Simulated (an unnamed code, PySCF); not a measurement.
In(F)2(Cl)(SH2) (ClF₂H₂InS), SMILES S.[Cl][In]([F])[F] (of its parts, which are bonded in the computed structure), neutral, multiplicity 1.

Geometry optimised at PBE0-D3(BJ)/def2-SVP. The structure was generated by enumeration; whether it is a known compound was not checked. The def2 effective core potentials stand for the cores of In; spin–orbit coupling is left out.

Vertical ionisation energy (IE) and electron affinity (EA) in eV. Rows of orbital energies are one-electron estimates. Where ΔSCF, EOM or ADC give a negative EA the extra electron is unbound and the value depends on the basis.

| level | IE | EA |
|---|---|---|
| −ε(HOMO), −ε(LUMO), ωB97X/def2-TZVP (PySCF) | 11.70 | 0.29 |
| −ε(HOMO), −ε(LUMO), PBE/def2-TZVP (PySCF) | 7.77 | 3.22 |
| ΔSCF, CAM-B3LYP/def2-SVPD (unnamed code), final states of multiplicity 2 and 2 | ? | ? |
| ΔSCF, PBE/def2-SVPD (unnamed code), final states of multiplicity 2 and 2 | 10.81 | 0.96 |

**Question.** What belongs in the gaps? (An estimate is asked for; the answer gives what the named calculation found.)

**Answer.** 
- ΔSCF, CAM-B3LYP/def2-SVPD (unnamed code), final states of multiplicity 2 and 2, IE: 11.73
- ΔSCF, CAM-B3LYP/def2-SVPD (unnamed code), final states of multiplicity 2 and 2, EA: 0.85

**Question.** What vertical singlet–triplet gap does ΔSCF give with CAM-B3LYP/def2-SVPD (unnamed code) and with PBE/def2-SVPD (unnamed code)? (Estimate from the structure and the level; the computed values follow.)

**Answer.** 5.54 and 4.68 eV (triplet above singlet where positive).
